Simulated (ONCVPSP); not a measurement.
U, ONCV: configuration errors across variants

U (Z = 92), optimised norm-conserving Vanderbilt (ONCV), made with ONCVPSP 4.0.1 (PBEsol, scalar-relativistic). Core [Xe] 4f14 5d10, reference 5f3 6s2 6p6 6d1 7s2. Waves: 6s+7s: rc 2.50 bohr, ncon 4, nbas 7, qcut 6.1 1/bohr, 2 projectors; 6p: rc 1.85 bohr, ncon 3, nbas 7, qcut 3.8 1/bohr, 2 projectors, debl 2.2 Ha; 6d: rc 4.00 bohr, ncon 4, nbas 8, qcut 4.1 1/bohr, 2 projectors, debl 2.5 Ha; 5f: rc 1.65 bohr, ncon 4, nbas 8, qcut 8.7 1/bohr, 2 projectors, debl 3.2 Ha. Local part: polynomial inside 1.65 bohr (lpopt 5, dvloc0 0 Ha). Core correction: Teter function, fcfact 5.5, rcfact 1.35.

All-electron excitation energies from the reference (eV): (1) 5f3 6s2 6p6 6d1 7s1 6.746; (2) 5f3 6s2 6p6 6d1 7s0 18.779; (3) 5f3 6s1 6p6 6d1 7s2 52.893.

1 further variants failed, have other tests or too few solved ones, and are left out.

Errors AE − PS in meV (a dash: test not solved or not reliable):

| change | (1) | (2) | (3) | bound ghosts | GHOST(+) flags above zero |
| --- | --- | --- | --- | --- | --- |
| base | -4.3 | -13 | -142 | none | s, p |
| s: qcut 4.3; p: qcut 2.7; d: qcut 2.9; f: qcut 6.1 | -5.6 | -26 | -297 | none | s, p, d |
| core correction Teter function, fcfact 2.2, rcfact 1.35 | -4.2 | -12 | -134 | none | s, p |
| core correction Teter function, fcfact 4, rcfact 1.65 | -4.8 | -19 | -152 | none | s, p |
| core correction Teter function, fcfact 5.5, rcfact 2.1 | -21 | -197 | -172 | none | s, p |
| s: qcut 4.2 | -4.7 | -16 | -253 | none | s, p |
| s: nbas 9 | -4.3 | -13 | -140 | none | s, p |

**Question.** Give the same row for: d: qcut 5.

**Answer.** -4.3, -13, -139; bound ghosts: none; GHOST(+) flags above zero: s, p.

Cost: 8 timed runs behind this took 6.2 to 7.7 s of wall time each (median 6.8 s), on one thread (processor not recorded).
